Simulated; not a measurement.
Reactions of `C[CH2][Ga]([F])[F]`.

Isolated molecules relaxed with PBE0-D4/def2-TZVP; ΔE leaves out vibrations. CCSD(T)/CBS is the MP2 limit (def2-TZVPP, def2-QZVPP) plus CCSD(T) − MP2 in def2-TZVPP, frozen cores. This one scheme is used for every species. Triplets are unrestricted, without spin–orbit coupling. For Ga, Ge, Se outer-core shells are correlated without core-valence functions, which leaves a few kJ/mol of doubt a bond. Scalar relativity is left out up to krypton. Each species was taken in one conformer, which may not be the lowest.

**Question.** Order these by ΔE at CCSD(T)/CBS, lowest first. (An estimate is asked.)
A. `C[CH2][Ga]([F])[F]` + HCl → `[F][Ga]([F])[Cl]` + `CC`
B. `C[CH2][Ga]([F])[F]` + `[Cl][GeH3]` → `C[CH2][GeH2][Cl]` + `[F][GaH][F]`
C. `C[CH2][Ga]([F])[F]` → `[CH3][Ga]([F])[F]` + `[CH2]` (triplet)
D. `C[CH2][Ga]([F])[F]` + H₂ → `[CH3][Ga]([F])[F]` + CH₄
E. `C[CH2][Ga]([F])[F]` + `OC(O)[SeH]` → `COC(O)[SeH]` + `[CH3][Ga]([F])[F]`

**Answer.** A (-95.5 kJ/mol), D (-80.1 kJ/mol), B (+1.6 kJ/mol), E (+28.3 kJ/mol), C (+423.0 kJ/mol).

Largest T1 diagnostic: 0.015, for `[F][GaH][F]`.

Wall-clock times of runs on species here (2 to 11 atoms): PBE0-D4/def2-TZVPP single point (13 runs), 0.05 to 4.2 s each; MP2/def2-QZVPP single point (6 runs), 6 to 36 s each. They ran on 2 to 4 threads of various AMD EPYC, Arm Neoverse and Intel Xeon processors (where recorded). Some hosts were shared, and the program was a development build.
